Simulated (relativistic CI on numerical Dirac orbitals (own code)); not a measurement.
# One change at a time: Hs XC

Base calculation: Dirac-Coulomb-Breit CI, separate exchange-only KLI orbitals for each configuration, QED by a radiative potential, unscaled Slater integrals.

CI space (outside the closed core [Ne]): 3s2 3p6 3d, 3s2 3p5 3d2, 3s 3p6 3d2, 3s2 3p6 4s, 3s2 3p6 4p, 3s2 3p6 4d, 3s2 3p5 3d 4s, 3s2 3p6 4f, 3s2 3p5 3d 4p, 3s2 3p5 3d 4d, 3s2 3p5 3d 4f, 3s2 3p6 5s, 3s 3p6 3d 4s, 3s2 3p6 5p, 3s2 3p6 5d, 3s2 3p6 5f, 3s 3p6 3d 4p, 3s2 3p6 5g, 3p6 3d2 4p, 3s 3p6 3d 4d, 3s 3p6 4s2, 3p6 3d3, 3p5 3d4, 3p5 3d3 4s, 3p6 3d2 4s, 3p5 3d2 4s2. Double excitations out of closed p, d and f shells are left out; levels of such configurations are missing from the list, as are those of other unlisted configurations, and high levels can miss mixing partners. These lack a partner that the ground configuration has and come out too high: 3s2 3p5 3d 4p, 3s2 3p5 3d 4d, 3s2 3p5 3d 4f.

Variants: (1) P86 correlation estimate; (2) only the first 3 configurations; (3) one mean potential for all configurations. Shifts of the energy above 3s2 3p6 3d 2D_3/2, in eV, for the lowest level and the first level of each name with at least 55 % of one term (blank where a level changes its place among those of its configuration and J or its character, or is not in the variant):

```csv
Level,Base,Δ(1),Δ(2),Δ(3)
3s2 3p6 3d 2D_3/2,0.00,0.00,0.00,0.00
3s2 3p5 3d2 4D°_1/2,430.61,+0.48,-1.58,-0.89
3s2 3p6 3d 2D_5/2,443.92,0.00,-0.10,0.00
3s2 3p5 3d2 4G°_9/2,858.72,+0.48,-1.64,-0.89
3s2 3p5 3d2 2H°_11/2,874.77,+0.48,-1.62,-0.89
3s2 3p5 3d2 2G°_9/2,904.71,+0.48,-1.60,-0.89
3s2 3p5 3d2 2F°_5/2,945.93,+0.48,-1.26,-0.90
3s2 3p5 3d2 2P°_1/2,955.02,+0.48,-1.62,-0.90
3s2 3p5 3d2 4G°_11/2,1300.03,+0.48,-1.65,-0.89
3s 3p6 3d2 4F_3/2,3197.64,+0.63,-0.91,-0.73
3s2 3p5 3d2 2H°_9/2,3241.51,+0.48,-1.66,-0.89
3s 3p6 3d2 4F_7/2,3635.46,+0.63,-1.04,-0.74
3s 3p6 3d2 4P_3/2,3652.97,+0.63,-0.96,-0.74
3s 3p6 3d2 2G_9/2,3661.37,+0.63,-1.02,-0.74
```

At this charge energies of transitions that change n are usually good to better than 1 %, and those within a shell (Δn = 0) to a few per cent.

Ionisation energy from the two ground configurations alone: base 13593.2 eV. The NIST ASD value (theoretical) is 13600 eV.

LS names give the leading component of a level, which can be under half, so a name can repeat, a term be missing and a line seem to break the LS rules.

Run times: 4 timed runs behind this took 0.11 to 1.8 s of wall time each, on one thread of Arm Neoverse V1. The hosts were shared, so the times are rough.
